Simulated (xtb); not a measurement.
xtb input:

```bash
xtb mol.xyz --gfn 2 --ohess tight --chrg 1 --uhf 0
```
mol.xyz:
```
7

P      1.27157205    -0.00088421     0.84598863
P     -0.74175245     0.11679822    -0.08647617
H      1.86451506     0.63597387    -0.29173077
H      1.49568225    -1.30077771     0.33289780
H     -1.59806672    -0.63024480     0.60195702
H     -1.22354335     1.37334323    -0.03273591
H     -0.94510600    -0.21860512    -1.42046709
```

Question: What final total energy does it print?

Answer: -7.13049 Eh (GFN2-xTB).

It need not be the lowest isomer of its formula.
